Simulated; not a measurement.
Species: Mg. Configuration: [He] 2s1.5 2p6 3s2 3d0.5 (fractional occupations, a model configuration).

Calculated with a radial shooting solver on a logarithmic mesh with Libxc functionals: Dirac Kohn-Sham, LDA (Slater exchange, Perdew-Wang correlation), spin-unpolarised, spherical densities, point nucleus; open shells are shared between the two j in proportion to 2j + 1.

Energy parts (eV):
total: -5385.355
kinetic: 5386.875
electron-nucleus: -12852.943
Hartree: 2490.936
exchange-correlation: -410.223

Orbitals (lengths in bohr, moments of r in powers of bohr; <r^-3> diverges for s and p1/2; r(90%) holds 90 % of the orbital's charge):
| orbital | occ. | eigenvalue (eV) | r(90%) | <r^-3> | <r^2> | <r> |
|---|---|---|---|---|---|---|
| 1s1/2 | 2 | -1266.515 | 0.234 | - | 0.02316 | 0.1311 |
| 2s1/2 | 1.5 | -89.5726 | 1.10 | - | 0.5726 | 0.6903 |
| 2p1/2 | 2 | -57.2634 | 1.14 | - | 0.5726 | 0.6696 |
| 2p3/2 | 4 | -56.9620 | 1.14 | 26.54 | 0.5761 | 0.6717 |
| 3s1/2 | 2 | -7.9679 | 4.20 | - | 8.816 | 2.753 |
| 3p1/2 | 0 | -3.6272 | 5.64 | - | 15.40 | 3.596 |
| 3p3/2 | 0 | -3.6143 | 5.66 | 1.153 | 15.47 | 3.603 |
| 4s1/2 | 0 | -1.1468 | 14.6 | - | 108.5 | 9.738 |
| 3d3/2 | 0.2 | -0.4385 | 20.3 | 0.002623 | 204.2 | 13.23 |
| 3d5/2 | 0.3 | -0.4385 | 20.3 | 0.002621 | 204.2 | 13.23 |
| 4d3/2 | 0 | -0.0417 | 40.0 | 0.002046 | 810.3 | 25.72 |
| 4d5/2 | 0 | -0.0417 | 40.1 | 0.002045 | 810.4 | 25.72 |
| 4f5/2 | 0 | -0.0382 | 33.0 | 0.0001762 | 583.1 | 22.81 |
| 4f7/2 | 0 | -0.0382 | 33.0 | 0.0001762 | 583.1 | 22.81 |

The highest occupied level is 3d5/2 at -0.438 eV. The configuration is held as typed, so some empty levels lie below it. Summed over all electrons, <r^2> = 124.1 bohr^2, which gives a Langevin (diamagnetic) susceptibility term of -98.3 x 10^-6 cm^3/mol. The density falls to 0.001 e/bohr^3 at r = 4.26 bohr.

The calculation behind this took 0.11 s (wall time) on one thread (processor not recorded).
